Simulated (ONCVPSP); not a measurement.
Th (Z = 90): excitation energies, all-electron against ONCV

Th (Z = 90), optimised norm-conserving Vanderbilt (ONCV), made with ONCVPSP 4.0.1 (PBE, scalar-relativistic). Core [Xe] 4f14 5d10, reference 6s2 6p6 6d2 7s1 7p1. Waves: 6s+7s: rc 2.85 bohr, ncon 5, nbas 10, qcut 4.1 1/bohr, 3 projectors, debl 1.5 Ha; 6p+7p: rc 3.10 bohr, ncon 4, nbas 8, qcut 5.6 1/bohr, 2 projectors; 6d: rc 2.85 bohr, ncon 4, nbas 9, qcut 6.2 1/bohr, local; f scattering state at 0.08 Ha: rc 4.25 bohr, ncon 3, nbas 7, qcut 3 1/bohr, 3 projectors, debl 0.3 Ha. Local part: the d channel. Core correction: none.

In the f channel the program set the typed energies aside and used -0.187, 0.113, 0.413 Ha.

Energies are relative to the spin-unpolarised reference configuration 6s2 6p6 6d2 7s1 7p1; without spin polarisation the order of configurations can differ from experiment.

| valence configuration | charge | ΔE all-electron (eV) | error AE − PS (meV) |
| --- | --- | --- | --- |
| 6s2 6p6 6d2 7s2 7p0 | 0 | -3.258 | -0.4 |
| 6s2 6p6 6d2 7s1 7p0 | +1 | 3.629 | -2.0 |

What are ΔE and the potential's error for 6s2 6p6 6d3 7s0 7p0?

ΔE = 4.541 eV all-electron; the error (AE − PS) is -18 meV.

What are ΔE and the potential's error for 6s2 6p6 6d2 7s0 7p0?

ΔE = 15.812 eV all-electron; the error (AE − PS) is -9.1 meV.

Note: no bound ghost flagged but for a GHOST(-) flag that falls on a real empty level of the atom; GHOST(+) flagged for f at 24.5 eV, f at 178.8 eV, f at 296.7 eV.

The ONCVPSP run behind this took 6.3 s on one thread (processor not recorded).
